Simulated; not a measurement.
CH$_{6}$Al$_{2}$O$_{2}$Si (`C[SiH](O)[Al]1[O][AlH]1`). The species carries charge 0 and has multiplicity 1.

Cartesian coordinates in Å:
```
C 0.291 -1.948 0.531
Si -0.348 -0.264 1.041
O -1.980 -0.282 1.348
Al -0.034 1.453 -0.713
O 1.288 1.602 -1.833
Al 0.462 3.006 -2.430
H 0.153 -2.680 1.332
H -0.219 -2.316 -0.362
H 1.361 -1.890 0.310
H 0.393 0.136 2.282
H -2.282 -0.791 2.102
H 0.915 3.973 -3.609
```

Problem. What are the harmonic wavenumbers in cm⁻¹ at PBE0-D4/def2-TZVP (finite differences of forces, unscaled)? (Best estimate.)

Solution. The program gave: 23, 58, 73, 164, 166, 177, 202, 259, 284, 385, 433, 547, 634, 674, 720, 750, 768, 812, 837, 899, 927, 1271, 1442, 1447, 1891, 2138, 3041, 3123, 3137, 3906.

Problem. Is this a minimum?

Solution. Yes, all 30 modes are real.

Problem. Give the ideal-gas thermochemistry at 298.15 K and 1 bar (rigid rotor, harmonic oscillator; point group C1, symmetry number 1).

Solution. Zero-point energy 186.5 kJ/mol; H(298) − E = 215.9 kJ/mol; entropy 426.9 J/(mol·K), of which translation 169.8, rotation 122.2, vibration 135.0; G(298) − E = 88.6 kJ/mol. Modes under 100 cm⁻¹ are hindered rotations or soft bends, so the harmonic entropy is rough.

Wall-clock times of runs on this molecule (12 atoms): PBE0-D4/def2-TZVP relaxation, 82 s; PBE0-D4/def2-TZVP vibrational analysis, 5.1 min. They ran on 4 threads of Arm Neoverse V1. The hosts were shared with other jobs. The program was a development build.
